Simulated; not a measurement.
Cl₂Lu, charge +1, singlet, at a GFN2-xTB geometry (such geometries of metal compounds can be far from the true shape) (the multiplicity is a formal guess) (core potentials on Lu); PBE0/def2-SVP.

Starting point, a job that works:

Input for the program:
Input:
```yaml
crystal:
  periodic: [false, false, false]
  atoms:
    - {symbol: Lu, position_ang: [0.30439718, -0.02656593, 0.36904131]}
    - {symbol: Cl, position_ang: [0.71786630, 0.39573308, -1.86257754]}
    - {symbol: Cl, position_ang: [-1.98917216, -0.28478124, 0.32128737]}
basis:
  gaussian:
    orbitals: def2-SVP
hamiltonian:
  xc: pbe0
total_charge: 1
```

It converges to -2155.80329 Eh.

Edit:
Input:
```diff
   gaussian:
-    orbitals: def2-SVP
+  orbitals: def2-SVP
 hamiltonian:
```

Task: What does the program do after this edit?

Result: The block under gaussian lost its indent. The program stops before any SCF cycle: `Error: YAML parse error: error: line 8 column 11: 'gaussian:' is empty; name the basis at 'orbitals', or remove the key`.

Edit:
```diff
 total_charge: 1
+accuracy: tight
```

Task: What happens when this is run?

Result: accuracy has a value that isn't offered. The program stops before any SCF cycle: `Error: YAML parse error: error: line 13 column 1: unknown variant 'tight', expected one of low, medium, high`.

Edit:
```diff
-    - {symbol: Cl, position_ang: [0.71786630, 0.39573308, -1.86257754]}
+    - {symbol: Cl, position_ang: [0.42843792, 0.10012377, -0.30044434]}
```

Task: What happens when this is run?

Result: Two atoms were placed far too close. The run ends without an error, but with the wrong result: -2133.65870 Eh against -2155.80329 Eh for the correct input (22.14 Eh).

Edit:
```diff
   atoms:
-    - {symbol: Lu, position_ang: [0.30439718, -0.02656593, 0.36904131]}
+    - {symbol: Lu, position: [0.30439718, -0.02656593, 0.36904131]}
```

Task: Predict the outcome of the edited job.

Result: position was typed without its unit. The program stops before any SCF cycle: `Error: invalid value for 'crystal.atoms': an atom of a molecule in open space has symbol and position_ang alone`.
